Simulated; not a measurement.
Intended: iminoborane (H₂BN), singlet, geometry from GFN2-xTB, CCSD/6-31G* run with an electronic-structure code.

Here is a job for the program.
Input:
```yaml
crystal:
  periodic: [false, false, false]
  atoms:
    - {symbol: B, position_ang: [0.69743449, 0.01758553, 0.01585591]}
    - {symbol: N, position_ang: [-0.54198802, -0.01075454, -0.01043728]}
    - {symbol: H, position_ang: [1.83680038, 0.04037551, 0.03791482]}
    - {symbol: H, position_ang: [-1.53005672, -0.05302143, -0.04413341]}
basis:
  gaussian:
    orbitals: 6-31G*
total_charge: 1
correlation: {method: ccsd}
```

The log (banner, timings and long lists left out):

```
Functional definition: HF
343 factors; integrals over basis functions are off by at most 4.8e-4 eV
mean field evaluation 1: about -2172.9154 eV, gradient 3.3e1 eV
mean field evaluation 2: about -2172.9156 eV, gradient 3.3e1 eV
mean field evaluation 4: about -2175.2784 eV, gradient 2.4e0 eV
mean field evaluation 8: about -2175.3017 eV, gradient 6.0e-4 eV
mean field evaluation 16: about -2175.3017 eV, gradient 5.7e-3 eV
mean field evaluation 32: about -2175.3018 eV, gradient 2.9e-2 eV
mean field evaluation 64: about -2175.2996 eV, gradient 1.8e-1 eV
mean field evaluation 96: about -2175.3021 eV, gradient 2.2e-2 eV
mean field evaluation 128: about -2175.3002 eV, gradient 4.5e-1 eV
mean field -2175.30187806 eV, -79.9408695463 hartree, gradient 9.4e-11 eV, S^2 0.750000; 7 other end points of the search recorded, 0 dependent functions left out
mean field evaluation 160: about -2175.3970 eV, gradient 5.7e-2 eV
determinant -2175.30187806 eV, -79.9408695463 hartree, with singles and doubles -2180.93063362 eV, -80.1477224976 hartree
determinant -2175.30172481 eV, -79.9408639145 hartree, with singles and doubles -2180.93051054 eV, -80.1477179745 hartree
determinant -2175.30187806 eV, -79.9408695463 hartree, with singles and doubles -2180.93119145 eV, -80.1477429974 hartree
determinant -2175.30172481 eV, -79.9408639145 hartree, with singles and doubles -2180.93106923 eV, -80.1477385060 hartree
2 core orbitals not correlated
reference -2175.30187806 eV, -79.9408695463 hartree; 5, 4 occupied and 27, 28 virtual orbitals, 343 factors
second order -4.91782956 eV of doubles, -0.05904646 eV of singles
cycle   1  -5.62931136 eV  change    2.0e-6 eV  update   1.3e-6
Total energy: -2180.93118942 eV, -80.1477429229 hartree
```

**Question.** Diagnose this run.

**Answer.** The charge was typed as 1. The run ends without an error, but with the wrong result: -80.14774 Eh against -80.54610 Eh for the correct input (250.0 kcal/mol). Signs: <S^2> 0.75 in place of 0.00. Mend: total_charge 0.
```diff
     orbitals: 6-31G*
-total_charge: 1
+magnetization: {spin_polarized: false}
 correlation: {method: ccsd}
```
